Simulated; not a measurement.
One geometry of Ti₄C₄, several levels of theory.

```yaml
crystal:
  periodic: [false, false, false]
  atoms:
    - {symbol: Ti, position_ang: [-1.230231, 1.920794, -0.545343]}
    - {symbol: Ti, position_ang: [-0.625496, -0.521348, -1.058422]}
    - {symbol: Ti, position_ang: [-0.413366, -0.317921, 1.595312]}
    - {symbol: Ti, position_ang: [1.725681, -0.152008, -0.255434]}
    - {symbol: C, position_ang: [-0.786823, -1.813719, 0.516226]}
    - {symbol: C, position_ang: [0.575445, -1.569880, 0.299636]}
    - {symbol: C, position_ang: [0.241519, 1.104866, 0.430138]}
    - {symbol: C, position_ang: [0.513251, 1.349216, -0.982123]}
basis:
  gaussian: {orbitals: def2-TZVP, initial_orbitals: start.molden}
hamiltonian: {xc: hf}
scf: {omitted_lower_state_checks: [starts]}
output: {orbitals: {seedname: orbitals}}
```

The file start.molden holds the orbitals of an earlier run on this structure, at another level or in another basis.

```sh
$ dft run in.yaml --threads 4 --pin off --events-out ev --progress --plain --max-ram 6963MiB
```

It prints (some lines left out):

```
Functional definition: HF
3288 factors; their error is unknown
mean field evaluation 1: about -96449.0138 eV, gradient 4.3e1 eV
mean field evaluation 2: about -96452.6481 eV, gradient 4.9e0 eV
mean field evaluation 4: about -96453.3378 eV, gradient 3.7e-1 eV
mean field evaluation 8: about -96455.3685 eV, gradient 2.7e-5 eV
mean field evaluation 16: about -96455.3685 eV, gradient 6.2e-5 eV
mean field -96455.36854018 eV, -3544.6694140545 hartree, gradient 3.6e-5 eV, S^2 0.000000; 0 other end points of the search recorded, 0 dependent functions left out
reference -96455.36854018 eV, -3544.6694140545 hartree; 56, 56 occupied and 248, 248 virtual orbitals, 3288 factors
Total energy: -96455.36854018 eV, -3544.6694140545 hartree
Checks for a lower state left out: starts
```

Run time 73 s (4 threads of Arm Neoverse V1 on a shared host), peak host memory 2.7 GiB.

The first input with `hamiltonian: {xc: hse06, dispersion: d4}` (abridged; 30 s):

```
Functional definition: HSE06
mean field -96575.07796583 eV, -3549.0686543053 hartree, gradient 1.5e-5 eV, S^2 0.000000
Total energy: -96575.39622363 eV, -3549.0803500638 hartree
Checks for a lower state left out: starts
```

First input, but with `gaussian: {orbitals: 6-31G}` (abridged; 10 s):

```
Functional definition: HF
mean field evaluation 16: about -96444.2365 eV, gradient 4.3e-1 eV
mean field -96444.28297298 eV, -3544.2620269741 hartree, gradient 2.7e-5 eV, S^2 0.000000
Total energy: -96444.28297298 eV, -3544.2620269741 hartree
Checks for a lower state left out: starts
```

Geometry: PBE0-D4/def2-SVP.

The 6-31G sets use Cartesian d functions. HSE06 is defined as in plane-wave codes, on full-range PBE exchange. At HF/def2-TZVP the restricted singlet is unstable: a solution with broken spin symmetry lies lower. The restricted singlet is unstable towards broken spin symmetry in Hartree–Fock (as tested in another run); at HSE06-D4/def2-TZVP, HF/6-31G this wasn't settled. At PBE0-D4/def2-TZVP a triplet of charge 0 lies 0.38 eV below the restricted singlet, each at its own geometry. The structure comes from a short search, and lower isomers may exist.
